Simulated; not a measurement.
The californium ion Cf3+, 95 electrons, occupied as [Xe] 4f14 5d10 5f9 6s1.5 6p6 7p0.5 (fractional occupations, a model configuration). Calculated with a radial shooting solver on a logarithmic mesh with Libxc functionals: Dirac Kohn-Sham, PBE, spin-unpolarised, spherical densities, point nucleus; open shells fill j = l - 1/2 first.

X-ray form factor f0, the Fourier transform of the density (f0(0) = 95):

sin(theta)/lambda (1/angstrom)  f0 (electrons)
0.05                                    94.031
0.1                                     91.374
0.15                                    87.579
0.2                                     83.176
0.25                                    78.568
0.3                                     74.039
0.4                                     65.859
0.5                                     59.107
0.6                                     53.550
0.8                                     44.862
1                                       38.347
1.25                                    32.106
1.5                                     27.095
2                                       19.684

Run time: the calculation behind this needed 0.31 s of wall time on one thread (processor not recorded).
